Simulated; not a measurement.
Reactions of CH4BClSe, SMILES `CB(Cl)[SeH]`.

Gas-phase electronic energies from the program, PBE0-D4/def2-TZVP geometries. CCSD(T)/CBS is the MP2 limit (def2-TZVPP, def2-QZVPP) plus CCSD(T) − MP2 in def2-TZVPP, frozen cores. This one scheme is used for every species. Functionals use def2-TZVPP. For Br, Ge, Se outer-core shells are correlated without core-valence functions, which leaves a few kJ/mol of doubt a bond. Scalar relativity is left out up to krypton. Each species was taken in one conformer, which may not be the lowest.

```csv
reaction,CCSD(T)/CBS(def2) (kJ/mol)
`CB(Cl)[SeH]` + `[SiH3]N[SiH3]` → `CB(Cl)N([SiH3])[SiH3]` + H₂Se,-39
`CB(Cl)[SeH]` + H₂O → `CB(O)[SeH]` + HCl,?
`CB(Cl)[SeH]` + HBr → `CB(Cl)Br` + H₂Se,?
`CB(Cl)[SeH]` + GeH₄ → `C[B]([GeH3])[SeH]` + HCl,83
`CB(Cl)[SeH]` + `O[SiH3]` → `CB(Cl)O[SiH3]` + H₂Se,-67
`CB(Cl)[SeH]` + H₂ → `ClB[SeH]` + CH₄,-17
`CB(Cl)[SeH]` + `O=[CH][GeH3]` → `O=[CH][GeH2][SeH]` + `CBCl`,12
```

**Question.** Fill in the missing values. (Best estimate.)

**Answer.** The program gave: `CB(Cl)[SeH]` + H₂O → `CB(O)[SeH]` + HCl: -30.7 kJ/mol; `CB(Cl)[SeH]` + HBr → `CB(Cl)Br` + H₂Se: -5.6 kJ/mol.

Largest T1 diagnostic: 0.014, for `O=[CH][GeH3]`.

Wall-clock times of runs on species here: PBE0-D4/def2-TZVP vibrational analysis (17 runs), 0.15 s to 5.3 min each. They ran on 2 to 4 threads of various AMD EPYC, Arm Neoverse and Intel Xeon processors (where recorded), plus one NVIDIA H100 GPU for one of the runs. Some shared hosts and GPUs; development build.
